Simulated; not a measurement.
Al2(mu-OH)2(H)4 (Al2H6O2), SMILES [OH][AlH2].[OH][AlH2] (of the two monomers; the molecule is their bridged dimer), neutral, multiplicity 1. Atoms are numbered in the order given.

```xyz
10

Al     0.0000     0.0000     1.4392
Al     0.0000     0.0000    -1.4392
O      0.0000    -1.1900     0.0000
H      0.0000    -2.1491     0.0000
H      1.3870     0.0000     2.2158
H     -1.3870     0.0000     2.2158
O      0.0000     1.1900     0.0000
H      0.0000     2.1491     0.0000
H      1.3870     0.0000    -2.2158
H     -1.3870     0.0000    -2.2158
```

Coordinates come from a PBE0-D3(BJ)/def2-SVP optimisation. The isomer is the one that the SMILES or the coordinates give; other isomers of the formula were not compared.

Two levels are set side by side: PBE-D3(BJ)/def2-SVP and PBE0-D3(BJ)/def2-SVP. Each level has its own optimised geometry; the coordinates shown are those of the second. Differences are taken from unrounded values.

```json
[
 {"quantity": "mean bond length (Å)", "PBE0-D3(BJ)": "1.693", "PBE-D3(BJ)": "1.707", "PBE-D3(BJ) minus PBE0-D3(BJ)": "0.014"},
 {"quantity": "bond Al1–Al2 (Å)", "PBE0-D3(BJ)": "2.878", "PBE-D3(BJ)": "2.906", "PBE-D3(BJ) minus PBE0-D3(BJ)": "0.027"},
 {"quantity": "bond Al1–O3 (Å)", "PBE0-D3(BJ)": "1.867", "PBE-D3(BJ)": "1.883", "PBE-D3(BJ) minus PBE0-D3(BJ)": "0.016"},
 {"quantity": "bond Al1–O7 (Å)", "PBE0-D3(BJ)": "1.867", "PBE-D3(BJ)": "1.883", "PBE-D3(BJ) minus PBE0-D3(BJ)": "0.016"},
 {"quantity": "bond Al2–O3 (Å)", "PBE0-D3(BJ)": "1.867", "PBE-D3(BJ)": "1.883", "PBE-D3(BJ) minus PBE0-D3(BJ)": "0.016"},
 {"quantity": "bond Al2–O7 (Å)", "PBE0-D3(BJ)": "1.867", "PBE-D3(BJ)": "1.883", "PBE-D3(BJ) minus PBE0-D3(BJ)": "0.016"},
 {"quantity": "bond Al1–H5 (Å)", "PBE0-D3(BJ)": "1.590", "PBE-D3(BJ)": "1.600", "PBE-D3(BJ) minus PBE0-D3(BJ)": "0.010"},
 {"quantity": "bond Al1–H6 (Å)", "PBE0-D3(BJ)": "1.590", "PBE-D3(BJ)": "1.600", "PBE-D3(BJ) minus PBE0-D3(BJ)": "0.010"},
 {"quantity": "bond Al2–H9 (Å)", "PBE0-D3(BJ)": "1.590", "PBE-D3(BJ)": "1.600", "PBE-D3(BJ) minus PBE0-D3(BJ)": "0.010"},
 {"quantity": "bond Al2–H10 (Å)", "PBE0-D3(BJ)": "1.590", "PBE-D3(BJ)": "1.600", "PBE-D3(BJ) minus PBE0-D3(BJ)": "0.010"},
 {"quantity": "bond O3–H4 (Å)", "PBE0-D3(BJ)": "0.959", "PBE-D3(BJ)": "0.969", "PBE-D3(BJ) minus PBE0-D3(BJ)": "0.010"},
 {"quantity": "bond O7–H8 (Å)", "PBE0-D3(BJ)": "0.959", "PBE-D3(BJ)": "0.969", "PBE-D3(BJ) minus PBE0-D3(BJ)": "0.010"}
]
```

Exact exchange shortens and stiffens bonds; PBE has none. Differences between two approximate levels are no errors against the true value.
